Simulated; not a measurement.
Consider the formal exchange of groups at the Si–O bond: `FCO[SiH2]BCl` + `C=C(O)SC` → `CS[SiH2]BCl` + `C=C(O)OCF`.

Isolated molecules relaxed with PBE0-D4/def2-TZVP; ΔE leaves out vibrations. CCSD(T)/CBS adds triple-zeta CCSD(T) − MP2 to the extrapolated MP2 energy (def2 sets, frozen cores). Functionals use def2-TZVPP. Each species was taken in one conformer, which may not be the lowest.

CCSD(T)/CBS gives +44.9 kJ/mol.

Question: Another level gave +47.0 kJ/mol. Which?
A. HF/def2-TZVPP
B. PBE0/def2-TZVPP
C. r2SCAN-D4/def2-TZVPP
D. B2PLYP/def2-TZVPP

Answer: D. B2PLYP 47.0, r2SCAN-D4 36.6, PBE0 31.9, HF/def2-TZVPP 42.0 kJ/mol.

Largest T1 diagnostic among the species: 0.013.

From PBE to PBE0 (25 % exact exchange), in def2-TZVPP and without D4, ΔE moves by −3.5 kJ/mol.

CCSD(T)/CBS has its own doubt, a few kJ/mol and more with outer-core shells, so smaller differences from it don't rank the levels.

Wall-clock times of runs on species here: CCSD(T)/def2-TZVPP single point (4 runs), 1.8 to 3.1 min each. They ran on 4 threads of various Arm Neoverse and Intel Xeon processors. Shared hosts; development build.
